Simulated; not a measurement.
Input:

Input:
```yaml
crystal:
  periodic: [false, false, false]
  atoms:
    - {symbol: Si, position_ang: [-0.00000000, -0.00000000, -1.08888770]}
    - {symbol: S, position_ang: [0.00000000, 0.00000000, 0.95277674]}
basis:
  gaussian:
    orbitals: def2-TZVPD
hamiltonian:
  xc: {name: r2SCANh}
total_charge: -1
magnetization: {spin_polarized: true, initial_magnetization: 1}
output: {forces: true}
```

Task: What final total energy does it print?

Result: -687.67545 Eh (r2SCANh/def2-TZVPD). The basis has 89 functions.
